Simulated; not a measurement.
Species: Mn II. Configuration: [Ar] 3d5 4s1. All-electron calculation, scalar-relativistic Kohn-Sham, BLYP, spin-polarised, spherical densities, finite nucleus; open shells are filled with parallel spins first; Fermi nuclear charge, rms radius 3.7057 fm. Program: a radial shooting solver on a logarithmic mesh with Libxc functionals.

Radial electron density D(r) = 4 pi r^2 rho(r):

```
   r/bohr * D(r) (the largest magnitude, 33.1, reaches the edge; | marks zero)
 0.003913 |  *
 0.004483 |   *
 0.005136 |    *
 0.005837 |     *
 0.006688 |       *
 0.007662 |        *
 0.008778 |           *
 0.009977 |             *
  0.01143 |                *
   0.0131 |                    *
  0.01488 |                       *
  0.01705 |                           *
  0.01954 |                                *
   0.0222 |                                    *
  0.02544 |                                        *
  0.02914 |                                            *
  0.03312 |                                               *
  0.03795 |                                                *
  0.04348 |                                                 *
  0.04941 |                                                *
  0.05661 |                                              *
  0.06486 |                                           *
  0.07372 |                                        *
  0.08446 |                                      *
  0.09676 |                                      *
     0.11 |                                       *
    0.126 |                                           *
   0.1444 |                                               *
   0.1654 |                                                    *
    0.188 |                                                      *
   0.2153 |                                                     *
   0.2467 |                                                *
   0.2804 |                                         *
   0.3213 |                                *
   0.3681 |                        *
   0.4183 |                    *
   0.4793 |                  *
   0.5491 |                    *
   0.6241 |                      *
    0.715 |                        *
   0.8191 |                       *
    0.931 |                    *
    1.067 |                *
    1.222 |           *
    1.389 |       *
    1.591 |    *
    1.823 |   *
    2.072 | *
    2.374 | *
     2.72 |*
    3.116 |*
    3.541 *
    4.057 *
    4.648 *
    5.283 *
    6.053 *
    6.934 *
    7.881 *
```

D(r) has 3 maxima, at r = 0.0421, 0.196, 0.732 bohr, and minima at 0.0937, 0.468 bohr, inside which lie 2.13, 10.61 electrons.

Time and hardware: the calculation behind this took 0.17 s of wall time on one thread (processor not recorded).
